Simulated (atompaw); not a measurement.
# Building the PAW (atompaw) potential for Fr (PBE, scalar-relativistic).

atompaw 4.2.0.5 input, output lines left out:

```
Fr 87
GGA-PBE scalarrelativistic loggrid 2001 logderivrange -4 5 226
7 7 5 4 0 0
7 0 1
7 1 0
0 0 0
c
c
c
c
c
v
v
c
c
c
c
v
v
c
c
c
c
2
3.00 2.40 1.95 2.90
n
n
y
0.2
y
2.5
n
custom polynom vanderbiltortho sinc
bessel
3.00
3.00
3.00
3.00
3.00
3.00
```

All-electron outer shells of the reference configuration (PBE, scalar-relativistic, ld1.x):

```csv
shell,level (eV),outermost node (bohr),outermost maximum (bohr)
5d,-57.62,0.47,0.90
6s,-28.45,0.88,1.58
6p,-12.21,1.01,1.93
7s,-2.17,2.12,4.58
7p,-0.61,2.81,7.00
```

(1) Estimate the cutoffs (Ry, on a coarse ladder) from which the occupation-weighted sum of valence levels, in a spherical-Bessel basis at the reference potential, stays within 10 and 1 mRy of its value at 400 Ry.

(2) Does the potential have ghost states?

(3) Is the overlap operator S = 1 + Σ q|β⟩⟨β| positive definite (Bessel basis up to 400 Ry)?

(4) Which valence shell sets the plane-wave cutoff?

## Answers

(1) 8 Ry and 15 Ry.

(2) No extra level below or beside the all-electron valence levels (s, p, d, f tested).

(3) Yes: its lowest eigenvalue is 0.40 (s channel).

(4) 6p: its level needs 8 Ry to come within 1 mRy, against 6 Ry for 7s.

Time and hardware: the atompaw run behind this took 1.7 min of wall time on one thread (processor not recorded).
